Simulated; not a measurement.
`O[SiH]([GeH3])[CH2][GaH2]`, relaxed with RKS PBE0-D4/def2-TZVP from a GFN2-xTB geometry. The force threshold is 0.005 eV/Å; the program also tests the step.

Total charge 0; spin multiplicity 1.

Start:

```xyz
14

O    -1.342    0.430    0.584
Si   -0.446   -0.117   -0.769
Ge    1.110    1.540   -1.317
C     0.236   -1.638    0.105
Ga   -0.472   -1.015    1.934
H    -1.889    1.217    0.529
H    -1.498   -0.284   -1.785
H     0.508    2.791   -1.891
H     1.969    2.037   -0.197
H     2.082    1.106   -2.367
H    -0.239   -2.555   -0.255
H     1.314   -1.753   -0.026
H    -1.721   -1.671    2.603
H     0.388   -0.086    2.853
```

(1) How much energy does the relaxation release, and in how many steps? (Best estimate.)

(2) Which bonds change most? (Estimate.)

(3) Give the relaxed structure. (Estimate.)

Results:

(1) The calculation gave: 20.79 kJ/mol, in 19 steps, 2 of them rejected.

(2) The program gave: Si2–C4 from 1.882 to 1.836 Å; Si2–Ge3 from 2.338 to 2.383 Å; Ge3–H10 from 1.495 to 1.538 Å.

(3) Computed: 
```xyz
14

O    -1.390    0.478    0.542
Si   -0.435   -0.125   -0.735
Ge    1.125    1.552   -1.395
C     0.253   -1.562    0.178
Ga   -0.554   -1.036    1.959
H    -1.797    1.346    0.552
H    -1.350   -0.430   -1.871
H     0.418    2.900   -1.635
H     2.192    1.765   -0.308
H     1.833    1.153   -2.701
H    -0.120   -2.523   -0.180
H     1.342   -1.582    0.213
H    -1.837   -1.788    2.461
H     0.318   -0.147    2.919
```

Wall times of runs on this molecule (14 atoms): PBE0-D4/def2-TZVP relaxation, 50 s; PBE0-D4/def2-TZVP vibrational analysis, 2.7 min. They ran on one NVIDIA H100 GPU, with 2 threads of AMD EPYC 7R13. The hosts and some GPUs were shared with other jobs. The program was a development build.
